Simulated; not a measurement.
The numbers below are computed, except where a source is named.
The astatine anion At-, [Rn], held by a Watson sphere: a shell of charge +1 at radius R that stands for the Madelung well of a crystal (potential energy -1/R inside, -1/r outside, in hartree with lengths in bohr). Level of theory: scalar-relativistic Kohn-Sham, LDA (Slater exchange, VWN5 correlation), spin-polarised, spherical densities, point nucleus (a radial shooting solver on a logarithmic mesh with Libxc functionals). Response by self-consistent Sternheimer equations with the Hartree and adiabatic LDA kernel, the relativistic mass of each level held fixed and spin-orbit coupling left out. The sphere does not respond.

[
 {"R (bohr)": "2.78", "e(5d) (eV)": "-39.136", "e(6s) (eV)": "-19.690", "e(6p) (eV)": "-7.254", "<r> 6p (bohr)": "2.649", "sum of <r^2> (bohr^2)": "85.13", "X-ray form factor at sin(theta)/lambda = 0.2 1/angstrom": "71.530", "alpha (bohr^3)": "45.29"},
 {"R (bohr)": "2.99", "e(5d) (eV)": "-38.929", "e(6s) (eV)": "-19.427", "e(6p) (eV)": "-7.071", "<r> 6p (bohr)": "2.675", "sum of <r^2> (bohr^2)": "86.16", "X-ray form factor at sin(theta)/lambda = 0.2 1/angstrom": "71.511", "alpha (bohr^3)": "47.74"},
 {"R (bohr)": "3.34", "e(5d) (eV)": "-38.621", "e(6s) (eV)": "-19.026", "e(6p) (eV)": "-6.748", "<r> 6p (bohr)": "2.713", "sum of <r^2> (bohr^2)": "87.76", "X-ray form factor at sin(theta)/lambda = 0.2 1/angstrom": "71.493", "alpha (bohr^3)": "52.07"},
 {"R (bohr)": "3.53", "e(5d) (eV)": "-38.462", "e(6s) (eV)": "-18.824", "e(6p) (eV)": "-6.568", "<r> 6p (bohr)": "2.732", "sum of <r^2> (bohr^2)": "88.54", "X-ray form factor at sin(theta)/lambda = 0.2 1/angstrom": "71.487", "alpha (bohr^3)": "54.49"},
 {"R (bohr)": "4.27", "e(5d) (eV)": "-37.869", "e(6s) (eV)": "-18.116", "e(6p) (eV)": "-5.885", "<r> 6p (bohr)": "2.787", "sum of <r^2> (bohr^2)": "91.05", "X-ray form factor at sin(theta)/lambda = 0.2 1/angstrom": "71.482", "alpha (bohr^3)": "63.83"},
 {"R (bohr)": "4.38", "e(5d) (eV)": "-37.783", "e(6s) (eV)": "-18.020", "e(6p) (eV)": "-5.789", "<r> 6p (bohr)": "2.793", "sum of <r^2> (bohr^2)": "91.35", "X-ray form factor at sin(theta)/lambda = 0.2 1/angstrom": "71.482", "alpha (bohr^3)": "65.16"},
 {"R (bohr)": "5.04", "e(5d) (eV)": "-37.294", "e(6s) (eV)": "-17.486", "e(6p) (eV)": "-5.245", "<r> 6p (bohr)": "2.822", "sum of <r^2> (bohr^2)": "92.83", "X-ray form factor at sin(theta)/lambda = 0.2 1/angstrom": "71.485", "alpha (bohr^3)": "72.60"},
 {"R (bohr)": "5.1", "e(5d) (eV)": "-37.251", "e(6s) (eV)": "-17.441", "e(6p) (eV)": "-5.199", "<r> 6p (bohr)": "2.824", "sum of <r^2> (bohr^2)": "92.94", "X-ray form factor at sin(theta)/lambda = 0.2 1/angstrom": "71.486", "alpha (bohr^3)": "73.22"},
 {"R (bohr)": "6.58", "e(5d) (eV)": "-36.334", "e(6s) (eV)": "-16.492", "e(6p) (eV)": "-4.231", "<r> 6p (bohr)": "2.856", "sum of <r^2> (bohr^2)": "94.72", "X-ray form factor at sin(theta)/lambda = 0.2 1/angstrom": "71.491", "alpha (bohr^3)": "85.46"}
]

Timing: 9 timed runs behind this took 0.41 to 0.46 s of wall time each (median 0.43 s), on one thread (processor not recorded).
